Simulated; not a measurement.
Q: Charge is removed step by step from the 6p level of neutral americium, starting from [Rn] 5f7 7s2. Level of theory: scalar-relativistic Kohn-Sham, BLYP, spin-unpolarised, spherical densities, point nucleus (a radial shooting solver on a logarithmic mesh with Libxc functionals). At the starting occupation the eigenvalue is -22.646 eV. Estimate the energy to remove one whole electron from this level, the eigenvalue at the end, and how far E(n) bends from a straight line.

A: Delta-SCF 27.268 eV; final eigenvalue -32.255 eV; the deviation from the straight line is -1.204 eV at 0.5 electron removed, the largest on the grid computed. Slater's transition state (half an electron removed) gives 27.252 eV. Integrating minus the eigenvalue over the occupation (Janak's theorem) gives 27.318 eV. In this scalar-relativistic scheme the density is built from large components alone, so the theorem holds only approximately. The mean slope of the eigenvalue, de/dn, is 9.61 eV per electron.

Run times: 11 timed runs behind this took 0.19 to 0.21 s of wall time each (median 0.19 s), on one thread (processor not recorded).
